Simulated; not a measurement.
Input (B3LYP-D3(BJ)/def2-TZVP):

Input:
```yaml
crystal:
  periodic: [false, false, false]
  atoms:
    - {symbol: Ge, position_ang: [-0.01060237, 0.01251244, 0.00237904]}
    - {symbol: H, position_ang: [-0.89830287, -1.23742465, -0.02120577]}
    - {symbol: H, position_ang: [-0.64933884, 1.40639675, 0.00410904]}
    - {symbol: H, position_ang: [1.51571202, -0.13158580, 0.02454637]}
basis:
  gaussian:
    orbitals: def2-TZVP
hamiltonian:
  xc: b3lyp
  dispersion: d3bj
total_charge: 1
relax: {f_tol: 0.002, max_steps: 150}
```

Output:

```
Functional definition: B3LYP
integrals: 0.01 GiB planned
521 factors; their error is unknown
mean field: 0.14 GiB planned
mean field evaluation 1: about -56558.3447 eV, gradient 1.3e1 eV
mean field evaluation 2: about -56558.7006 eV, gradient 7.4e0 eV
mean field evaluation 4: about -56558.7386 eV, gradient 4.1e-2 eV
mean field evaluation 8: about -56558.9536 eV, gradient 2.3e-3 eV
mean field -56558.95357173 eV, -2078.5032067256 hartree, gradient 2.8e-5 eV, S^2 0.000000; 0 other end points of the search recorded, 0 dependent functions left out
the calculation of the forces begins
reference -56558.95376039 eV, -2078.5032136584 hartree; 17, 17 occupied and 49, 49 virtual orbitals, 521 factors
relax step   1: F+E_penalty+E_count = -56559.01913514 eV  Δ(F+E_penalty+E_count) = +0.000e0 eV  max|allowed force component| = 1.512e-1 eV/Å  Δτ_max = 0.0000 Å  (20 SCF iters, accepted)
these checks for a lower state are left out or cut short: starts, cluster_reference, orbital_swaps, neighbouring_geometries, increment
integrals: 0.01 GiB planned
521 factors; their error is unknown
mean field: 0.14 GiB planned
mean field evaluation 16: about -56558.9555 eV, gradient 2.4e-5 eV
mean field -56558.95550888 eV, -2078.5032779144 hartree, gradient 4.2e-5 eV, S^2 0.000000; 0 other end points of the search recorded, 0 dependent functions left out
the calculation of the forces begins
reference -56558.95569734 eV, -2078.5032848401 hartree; 17, 17 occupied and 49, 49 virtual orbitals, 521 factors
relax step   2: F+E_penalty+E_count = -56559.02112194 eV  Δ(F+E_penalty+E_count) = -1.987e-3 eV  max|allowed force component| = 2.145e-2 eV/Å  Δτ_max = 0.0076 Å  (21 SCF iters, accepted)
these checks for a lower state are left out or cut short: starts, cluster_reference, orbital_swaps, neighbouring_geometries, increment
integrals: 0.01 GiB planned
521 factors; their error is unknown
mean field: 0.14 GiB planned
mean field -56558.95554051 eV, -2078.5032790766 hartree, gradient 4.6e-5 eV, S^2 0.000000; 0 other end points of the search recorded, 0 dependent functions left out
the calculation of the forces begins
reference -56558.95572893 eV, -2078.5032860011 hartree; 17, 17 occupied and 49, 49 virtual orbitals, 521 factors
relax step   3: F+E_penalty+E_count = -56559.02116181 eV  Δ(F+E_penalty+E_count) = -3.987e-5 eV  max|allowed force component| = 9.639e-4 eV/Å  Δτ_max = 0.0013 Å  (17 SCF iters, accepted)
integrals: 0.01 GiB planned
521 factors; their error is unknown
mean field: 0.14 GiB planned
mean field evaluation 32: about -56558.9555 eV, gradient 2.3e-3 eV
mean field -56558.95554051 eV, -2078.5032790766 hartree, gradient 4.6e-5 eV, S^2 0.000000; 1 other end points of the search recorded, 0 dependent functions left out
the calculation of the forces begins
reference -56558.95572893 eV, -2078.5032860011 hartree; 17, 17 occupied and 49, 49 virtual orbitals, 521 factors
Total energy: -56559.02135023 eV, -2078.5056975394 hartree
Atom 0 at    -0.010628     0.012481     0.002350 Å, force    -0.000014    -0.000007     0.000964 eV/Å
Atom 1 at    -0.893204    -1.230250    -0.021060 Å, force    -0.000064    -0.000095    -0.000323 eV/Å
Atom 2 at    -0.645600     1.398368     0.004110 Å, force    -0.000018     0.000092    -0.000321 eV/Å
Atom 3 at     1.506900    -0.130701     0.024429 Å, force     0.000095     0.000010    -0.000320 eV/Å
Dipole moment:     0.000002     0.000002    -0.000041 e Å
```
